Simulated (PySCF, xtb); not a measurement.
Ga(H)(Cl)2(NH3) (Cl₂GaH₄N), SMILES N.[Cl][GaH][Cl] (of its parts, which are bonded in the computed structure), neutral, multiplicity 1.

Harmonic wavenumbers (cm⁻¹) from GFN2-xTB run with xtb at its own minimum, in rising order: 87, 90, 102, 117, 258, 344, 372, 379, 414, 532, 543, 1213, 1476, 1480, 1712, 3338, 3359, 3371.

Question: What does PBE0-D3(BJ)/def2-SVP in PySCF give at its own minimum? (The exact figures need the calculation; the answer reports its results.)

Answer: 113, 127, 129, 151, 367, 395, 406, 536, 590, 669, 678, 1193, 1604, 1624, 2027, 3481, 3611, 3631. Paired by order, the mean absolute difference is 121 cm⁻¹ and the zero-point energies are 27.4 and 30.5 kcal/mol.
